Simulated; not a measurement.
`[NH2][GeH2][SiH2]F` + `[SiH3][CH2][AlH][Cl]` → `F[SiH2][AlH][Cl]` + `[NH2][GeH2][CH2][SiH3]`  (redistribution)

Calculated with an electronic-structure code (gas phase, PBE0-D4/def2-TZVP geometries, no zero-point term in ΔE). CBS: MP2 limit from def2 TZ/QZ plus the TZ coupled-cluster correction, frozen cores. Functionals use def2-TZVPP. B3LYP here is the variant with VWN-RPA as its local correlation; programs differ in this. For Ge outer-core shells are correlated without core-valence functions, which leaves a few kJ/mol of doubt a bond. Scalar relativity is left out up to krypton. Each species was taken in one conformer, which may not be the lowest.

(1) Is it downhill or uphill in electronic energy at CCSD(T)/CBS, and by how much? (Estimate.)

(2) What do these levels give: PBE-D4, r2SCAN-D4, ωB97X-V, B2PLYP, PBE, r2SCAN, B3LYP, MP2/def2-TZVPP, HF/def2-QZVPP, MP2/def2-QZVPP, SCS-MP2/def2-QZVPP, MP2/CBS(def2)? (Best estimate.)

Largest T1 diagnostic among the species: 0.011.

Answers

(1) The program gave: Uphill: ΔE = +0.31 eV.

(2) The program gave: PBE-D4 0.33, r2SCAN-D4 0.38, ωB97X-V 0.32, B2PLYP 0.36, PBE 0.35, r2SCAN 0.38, B3LYP 0.37, MP2/def2-TZVPP 0.33, HF/def2-QZVPP 0.32, MP2/def2-QZVPP 0.34, SCS-MP2/def2-QZVPP 0.32, MP2/CBS(def2) 0.35 eV.

Wall-clock times of runs on species here (7 to 13 atoms): PBE-D4/def2-TZVPP single point (4 runs), 1.4 to 7 s each; CCSD(T)/def2-TZVPP single point (4 runs), 18 s to 6.2 min each. They ran on 2 to 4 threads of various Arm Neoverse and Intel Xeon processors. The hosts were shared, so the times are rough. The program was a development build.
